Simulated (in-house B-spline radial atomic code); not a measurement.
Successive ionisation energies of plutonium; each step leads to the configuration of the next row (after the last: [Ar] 3d3/2(4) 3d5/2(3)). Dirac energy differences include first-order Breit, QED and recoil terms. NIST's values go from ground level to ground level; the uncertainty of those that are theory runs from under 0.1 % in few-electron ions to several per cent in heavy many-electron ones. Computed with a radial B-spline atomic code at the basis-set limit: Dirac-Hartree-Fock, jj configuration that fills j = l - 1/2 first, finite nuclei.

A number in brackets counts the electrons of a j subshell.

| ion | configuration | ionisation energy (eV) | tabulated value (eV) | computed minus tabulated (eV) | highest orbital | largest mean radius (bohr) |
| --- | --- | --- | --- | --- | --- | --- |
| Pu60+ | [Ar] 3d10 4s2 4p1/2(2) 4p3/2(2) | 3990.5 | 3993 | -3 | 4p3/2 | 0.29972 |
| Pu61+ | [Ar] 3d10 4s2 4p1/2(2) 4p3/2(1) | 4068.2 | 4068 | 0 | 4p3/2 | 0.29852 |
| Pu62+ | [Ar] 3d10 4s2 4p1/2(2) | 4496.1 | 4496 | 0 | 4p1/2 | 0.27831 |
| Pu63+ | [Ar] 3d10 4s2 4p1/2(1) | 4584.8 | 4585 | 0 | 4p1/2 | 0.2774 |
| Pu64+ | [Ar] 3d10 4s2 | 4806.6 | 4807 | 0 | 4s1/2 | 0.2765 |
| Pu65+ | [Ar] 3d10 4s1 | 4894.3 | 4890 | 4 | 4s1/2 | 0.27541 |
| Pu66+ | [Ar] 3d10 | 7824.5 | 7830 | -5 | 3d5/2 | 0.14772 |
| Pu67+ | [Ar] 3d3/2(4) 3d5/2(5) | 7999.2 | 7990 | 9 | 3d5/2 | 0.14708 |
| Pu68+ | [Ar] 3d3/2(4) 3d5/2(4) | 8175.5 | 8170 | 5 | 3d5/2 | 0.14645 |

Question: Where is the largest jump?

Answer: From Pu65+ to Pu66+, by a factor of 1.60 (4894.3 to 7824.5 eV); the highest orbital goes from 4s1/2 to 3d5/2.

Timing: 10 timed runs behind this needed 0.24 to 0.87 s of wall time each (median 0.47 s), on one thread (processor not recorded).
